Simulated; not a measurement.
An input meant for Be4Se3 (charge 0, singlet; atoms displaced at random, 0.15 Å in each coordinate).

```yaml
crystal:
  periodic: [false, false, false]
  atoms:
    - {symbol: Be, position_ang: [-0.783166, -0.847506, 0.757816]}
    - {symbol: Be, position_ang: [-0.947368, 0.113803, -1.357978]}
    - {symbol: Be, position_ang: [1.573977, -0.064888, -0.372456]}
    - {symbol: Be, position_ang: [-0.269262, 1.649286, 0.554802]}
    - {symbol: Se, position_ang: [0.514418, -2.056970, -1.197196]}
    - {symbol: Se, position_ang: [-1.850784, 0.642031, -0.048279]}
    - {symbol: Se, position_ang: [1.084536, 0.414835, 1.927026]}
basis:
  gaussian: {orbitals: aug-cc-pVDZ, fitting: {mean_field: cc-pVTZ-jkfit}}
magnetization: {spin_polarized: true, initial_magnetization: 0}
hamiltonian: {xc: {name: PBE0}, dispersion: d4}
scf: {omitted_lower_state_checks: [starts]}
```

```sh
$ dft run in.yaml --threads 4 --pin off --events-out ev --progress --plain --max-ram 4787MiB
```

(1) Predict how the program answers.

Answers

(1) The program refused the input.
```
Functional definition: PBE0
Error: [file] the basis set cc-pVTZ-JKFIT has no functions for Be
```

Run time: the run behind this (7 atoms in its input) lasted 0.05 s of wall time on 4 threads of Arm Neoverse V1. The host was shared, and the program was a development build.
